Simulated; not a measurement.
Reaction (ligand exchange at the Al–O bond): `[OH][Al]1[CH2][CH2]1` + NH₃ → `[NH2][Al]1[CH2][CH2]1` + H₂O

Computed with an electronic-structure code on PBE0-D4/def2-TZVP structures; ΔE is electronic, products minus reactants. CBS: MP2 limit from def2 TZ/QZ plus the TZ coupled-cluster correction, frozen cores. This one scheme is used for every species. One conformer a species, not always the lowest.

```json
{"species": "`[OH][Al]1[CH2][CH2]1`", "CCSD(T)/CBS(def2) energy (Eh)": "-396.29709"}
{"species": "NH₃", "CCSD(T)/CBS(def2) energy (Eh)": "-56.50880"}
{"species": "`[NH2][Al]1[CH2][CH2]1`", "CCSD(T)/CBS(def2) energy (Eh)": "-376.41160"}
{"species": "H₂O", "CCSD(T)/CBS(def2) energy (Eh)": "-76.37941"}
```

Question: Work out ΔE.

Answer: ΔE = (-376.41160) + (-76.37941) − (-396.29709) − (-56.50880) = 0.01488 Eh = +0.40 eV.

Largest T1 diagnostic among the species: 0.012.

Leaving LDA and LC-ωPBE aside and taking each functional with its dispersion term where it has one, the values, not all of them listed here, spread over 0.07 eV, from HSE06-D4 to B97M-V. LDA lies −0.04 eV from PBE without D4. In def2-TZVPP, CCSD(T) changes the Hartree–Fock value by −0.04 eV (the triples alone add −0.00 eV) and MP2 changes it by −0.03 eV.

Wall times of runs on species here (3 to 10 atoms): PBE0-D4/def2-TZVPP single point (4 runs), 0.2 to 2.3 s each; PBE0-D4/def2-TZVP vibrational analysis (4 runs), 0.8 s to 1.8 min each. They ran on 2 threads of various AMD EPYC and Intel Xeon processors (where recorded). Some hosts were shared, so the times are rough. The program was a development build.
